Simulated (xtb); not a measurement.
C₂H₅BN₂, SMILES NB1C=NC1. All values are semi-empirical tight-binding results from xtb (GFN2-xTB unless named), good for trends rather than for accurate numbers. Geometry optimised at GFN2-xTB. The structure was generated by enumeration, and PubChem lists no compound with its InChIKey, so it may never have been made. The values are those of a single conformer.

Optimised geometry:

Bonds (Å): N1–B2 1.378, N1–H6 1.007, N1–H7 1.007, B2–C3 1.553, B2–C5 1.602, C3–N4 1.286, C3–H8 1.081, N4–C5 1.482, C5–H9 1.089, C5–H10 1.092. Angles (°): B2–N1–H6 123.4, B2–N1–H7 123.7, H6–N1–H7 112.9, N1–B2–C3 135.5, N1–B2–C5 134.0, C3–B2–C5 83.2, B2–C3–N4 92.6, B2–C3–H8 144.5, N4–C3–H8 121.9, C3–N4–C5 98.1, B2–C5–N4 83.7, B2–C5–H9 119.4, B2–C5–H10 120.9, N4–C5–H9 109.1, N4–C5–H10 112.2, H9–C5–H10 108.4.
Charge 0, spin multiplicity 1.

Computed properties:
```
Item                                            Result
---------------------------------------  -------------
orbital gap                                    2.70 eV
dipole moment                                   3.94 D
zero-point energy                        48.0 kcal/mol
G − E(el) at 298.15 K (modified RRHO)    30.5 kcal/mol
static polarisability (D4 model)            49.3 bohr³
solvation energy, GFN2-xTB/ALPB(water)   -7.0 kcal/mol
solvation energy, GFN2-xTB/ALPB(ch2cl2)  -6.5 kcal/mol
```

Give the IR lines (harmonic; lines under 4 % of the strongest left out, lines within 3 cm⁻¹ merged). (The exact figures need the calculation; the answer reports its results.)

ν (cm⁻¹): 117 (w), 593 (vs), 647 (m), 792 (w), 808 (m), 888 (w), 1058 (m), 1091 (w), 1210 (w), 1449 (m), 1468 (w), 1540 (vs), 1612 (m), 2963 (m), 2993 (m), 3051 (s) (against the strongest line: vs over 80 %, s over 45 %, m over 15 %, w over 4 %, vw less)

Computed atomic charges and the Wiberg bond orders between heavy atoms:
charges (e) N1 -0.32, B2 0.25, C3 -0.02, N4 -0.23, C5 -0.08, H6 0.17, H7 0.16, H8 0.02, H9 0.03, H10 0.02. Bond orders N1–B2 1.39, B2–C3 0.99, C3–N4 1.87, B2–C5 0.96, N4–C5 1.00.
